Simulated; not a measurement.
Task: The astatine anion At-, [Rn], held by a Watson sphere: a shell of charge +1.49 at radius R that stands for the Madelung well of a crystal (potential energy -1.49/R inside, -1.49/r outside, in hartree with lengths in bohr). Calculated with a radial shooting solver on a logarithmic mesh with Libxc functionals: scalar-relativistic Kohn-Sham, LDA (Slater exchange, Perdew-Wang correlation), spin-polarised, spherical densities, point nucleus. Response by self-consistent Sternheimer equations with the Hartree and adiabatic LDA kernel, the relativistic mass of each level held fixed and spin-orbit coupling left out. The sphere does not respond.

R (bohr)  e(5d) (eV)  e(6s) (eV)  e(6p) (eV)  <r> 6p (bohr)  sum of <r^2> (bohr^2)  X-ray form factor at sin(theta)/lambda = 0.3 1/angstrom  alpha (bohr^3)
2.79         -42.893     -23.591     -11.065          2.588                  82.51                                                   63.616           37.50
3.51         -41.746     -22.195      -9.927          2.689                  86.59                                                   63.662           47.05
4.76         -40.118     -20.349      -8.124          2.794                  91.31                                                   63.692           64.00
5.12         -39.709     -19.915      -7.682          2.811                  92.20                                                   63.694           68.37
6.64         -38.271     -18.433      -6.177          2.852                  94.45                                                   63.697           82.79

Estimate the row for R = 4.78 bohr.

Result: e(5d) (eV) -40.095; e(6s) (eV) -20.324; e(6p) (eV) -8.099; <r> 6p (bohr) 2.795; sum of <r^2> (bohr^2) 91.37; X-ray form factor at sin(theta)/lambda = 0.3 1/angstrom 63.692; alpha (bohr^3) 64.25.

Timing: 6 timed runs behind this took 0.4 to 0.45 s of wall time each (median 0.42 s), on one thread (processor not recorded).
